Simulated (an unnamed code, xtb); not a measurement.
One start, two levels: SnH(SiH3)3, start shape: trigonal monopyramidal, Si at the apex.

```xyz
14

Sn     0.3537    -0.9373    -0.5094
Si     1.1649     0.7823     1.3006
H      1.3912     0.0796     2.5833
H      2.4281     1.4110     0.8537
H      0.1335     1.8273     1.4866
Si     0.2152     0.9940    -2.2821
H      0.6202     2.2712    -1.6537
H      1.1209     0.6923    -3.4130
H     -1.1737     1.1086    -2.7801
Si    -1.7358    -1.5112     0.9723
H     -2.5601    -2.5331     0.2893
H     -1.2846    -2.0361     2.2805
H     -2.5423    -0.2884     1.1838
H      1.8688    -1.8602    -0.3116
```
Charge 0, spin multiplicity 1.

With GFN2-xTB in xtb 6.7.1 the first stationary point (probably a shallow saddle point (33i cm⁻¹; another run reaches a lower structure with the same bonds); C1, four-coordinate with largest angles of 117° and 117°) lies 17.4 kcal/mol below the start; after following the imaginary mode down by a further 0.10 kcal/mol, the intended bonds are there, in a shape that is four-coordinate with largest angles of 117° and 117°; point group C3v.

Task: What does PBE0/def2-TZVP with def2 ECPs, restricted as run in the unnamed code give from the same start?

Result: The same connectivity: the first stationary point (minimum) lies 14.2 kcal/mol below the start; the intended bonds are there, in a shape that is tetrahedral; point group C3v.
Bonds (Å): Sn1–Si2 2.568, Sn1–Si6 2.568, Sn1–Si10 2.568, Sn1–H14 1.715, Si2–H3 1.487, Si2–H4 1.487, Si2–H5 1.487, Si6–H7 1.487, Si6–H8 1.487, Si6–H9 1.487, Si10–H11 1.487, Si10–H12 1.487, Si10–H13 1.487; angles (°): Si2–Sn1–Si6 110.7, Si2–Sn1–Si10 110.7, Si2–Sn1–H14 108.2, Si6–Sn1–Si10 110.6, Si6–Sn1–H14 108.2, Si10–Sn1–H14 108.2, Sn1–Si2–H3 110.5, Sn1–Si2–H4 110.5, Sn1–Si2–H5 109.9, H3–Si2–H4 108.7, H3–Si2–H5 108.6, H4–Si2–H5 108.6, Sn1–Si6–H7 109.9, Sn1–Si6–H8 110.5 (the first ones only).  Bonds are judged by distance (1.2 times the sum of covalent radii, 1.32 for bridging hydrogen, 1.5 where pieces are held stiffly; atoms across a flat four-ring of two O, N, S or halogen bridges, and doubly bridged s-block atoms, are not joined).
